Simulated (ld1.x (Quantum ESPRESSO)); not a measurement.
Scattering properties, PAW potential for Tc

ld1.x (Quantum ESPRESSO) 7.5 input, shortened:

```
&input
   title='Tc', zed=43., rel=1, dft='PBE', iswitch=3,
   config='[Kr] 4d5 4f-2 5s1.75 5p0'
 /
 &inputp
   pseudotype=3, lpaw=.true., tm=.true., lloc=-1, rcloc=1.30,
   nlcc=.true., new_core_ps=.true.,
   which_augfun='PSQ', rmatch_augfun_nc=.true.
 /
8
4S  1  0   2.00   0.00  1.24  1.32  0.0
5S  2  0   1.75   0.00  1.24  1.32  0.0
4P  2  1   6.00   0.00  1.85  2.20  0.0
5P  3  1   0.00   0.00  1.85  2.20  0.0
4D  3  2   5.00   0.00  1.30  1.65  0.0
4D  3  2   0.00   2.05  1.30  1.65  0.0
4F  4  3  -2.00   0.10  1.90  2.10  0.0
4F  4  3  -2.00   1.20  1.90  2.10  0.0
 &test
   configts(1)='4s2 4p6 4d5 5s1.75 5p0'
 /
```

The phase is arctan(r·u′/u) with u = r·R(r), unwrapped; energies in Ry, scanned from -8 to 5 Ry. A pole is an energy at which the radial function vanishes at the test radius. The pseudo phase is shifted by a multiple of π to meet the all-electron one at the reference energy, and phase errors are pseudo minus all-electron; the curves can meet again beyond the range given. Levels narrower than the energy grid can be missing from the lists of poles.

```json
{"channel": "s", "radius (bohr)": "2.39", "reference energy (Ry)": "-0.48", "poles, all-electron": "-5.46, 3.43", "poles, pseudo": "-5.46, 3.40", "unbroken range about the reference energy with phases within 0.05 rad": "the whole range", "phase error 1 Ry above the reference energy (rad)": "-0.000"}
{"channel": "p", "radius (bohr)": "2.39", "reference energy (Ry)": "-0.20", "poles, all-electron": "-3.31, 4.87", "poles, pseudo": "-3.36, 3.43", "unbroken range about the reference energy with phases within 0.05 rad": "-3.0 to 0.5", "phase error 1 Ry above the reference energy (rad)": "-0.126"}
{"channel": "d", "radius (bohr)": "2.39", "reference energy (Ry)": "-0.62", "poles, all-electron": "-0.00", "poles, pseudo": "-0.00", "unbroken range about the reference energy with phases within 0.05 rad": "the whole range", "phase error 1 Ry above the reference energy (rad)": "+0.000"}
{"channel": "f", "radius (bohr)": "2.39", "reference energy (Ry)": "0.10", "poles, all-electron": "3.43", "poles, pseudo": "3.18, 4.13", "unbroken range about the reference energy with phases within 0.05 rad": "below 3.2", "phase error 1 Ry above the reference energy (rad)": "+0.000"}
```

The ghost test of this file was not conclusive. Its overlap operator is not positive definite in a basis up to 400 Ry (lowest eigenvalue p -0.45), so the file is unfit for use: the generalised eigenproblem breaks down once the basis is large enough, and its test numbers describe a broken file.

Phases in the p channel:

```csv
E (Ry),all-electron,pseudo
-8.00,1.409,1.416
-7.52,1.403,1.411
-7.04,1.396,1.405
-6.56,1.387,1.398
-6.08,1.376,1.391
-5.60,1.363,1.382
-5.12,1.345,1.372
-4.64,1.317,1.359
-4.16,1.256,1.342
-3.68,0.766,1.459
-3.20,-1.643,-1.698
-2.72,-1.752,-1.788
-2.24,-1.802,-1.826
-1.76,-1.847,-1.863
-1.28,-1.899,-1.909
-0.80,-1.969,-1.973
-0.32,-2.078,-2.079
0.16,-2.276,-2.281
0.64,-2.695,-2.765
1.12,-3.454,-3.672
1.60,-4.051,-4.239
2.08,-4.330,-4.473
2.56,-4.472,-4.593
3.04,-4.557,-4.667
3.52,-4.614,-4.721
4.00,-4.656,-4.765
4.48,-4.689,-4.804
4.96,-4.718,-4.843
```

Cost: the run behind this took 1.4 s on one thread (processor not recorded).
